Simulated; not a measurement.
Q: These are the eigenvalues of the occupied orbitals of an atom or ion with whole-number occupations (hartree). Method: scalar-relativistic Kohn-Sham, PBE, spin-unpolarised, spherical densities, point nucleus; computed with a radial shooting solver on a logarithmic mesh with Libxc functionals.

orbital  eigenvalue
1s        -5618.854
2s        -1165.929
2p        -943.1685
3s        -367.6806
3p        -307.0691
3d        -263.9250
4s        -155.7500
4p        -134.8042
4d        -117.8855
4f        -102.5668

Which element is it, and in what charge state? The configuration may be excited.

A: Z = 102, nobelium, charge +51: No51+ in [Kr] 4d10 4f5. The list shows which subshells hold electrons but not how many an open one holds; the 1s level, -5618.9 hartree, gives Z - s = 106.0 by -(Z - s)^2/2, which with screening and relativity narrows Z to a few neighbours, and the depths of the outer levels then fix element, charge and occupations together.

Run time: the run behind this took 0.12 s of wall time on one thread (processor not recorded).
